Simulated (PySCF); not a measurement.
Input for PySCF:
```python
from pyscf import gto, scf, dft

mol = gto.Mole()
mol.atom = '''
    C     1.096806   -0.692040    0.742836
    C     1.465115   -0.165421   -0.396948
    C     0.257160    0.706690   -0.823937
    C    -0.865458   -0.272563   -1.118095
    C    -1.193253   -0.856204    0.026576
    C    -0.301880   -0.264599    1.107974
    C    -0.198129    1.181610    0.572021
    H     2.356814   -0.273139   -0.978067
    H     0.471835    1.456968   -1.579832
    H    -1.255890   -0.449343   -2.102072
    H    -1.912258   -1.631328    0.209142
    H    -0.615248   -0.412225    2.136059
    H     0.548604    1.781332    1.090668
    H    -1.156030    1.702899    0.561539
'''
mol.basis = '3-21g'
mol.charge = 0
mol.spin = 1
mol.verbose = 4
mol.build()

mf = dft.UKS(mol)
mf.xc = 'pbe'
mf.kernel()
```

Task: What does this run give for the Mulliken (on the basis functions themselves) charges in atom order, dipole moment, number of basis functions?

Result: 
```json
{
 "Mulliken (on the basis functions themselves) charges in atom order": "C1 0.13, C2 -0.17, C3 -0.44, C4 -0.08, C5 -0.09, C6 -0.49, C7 -0.28, H8 0.20, H9 0.19, H10 0.19, H11 0.19, H12 0.20, H13 0.22, H14 0.22",
 "dipole_moment": "1.07 D",
 "number_of_basis_functions": "77"
}
```

These values belong to the state on which the SCF converged, which isn't shown to be the lowest.

Task: Roughly what does it cost on one core?

Result: very roughly 14 core-seconds.
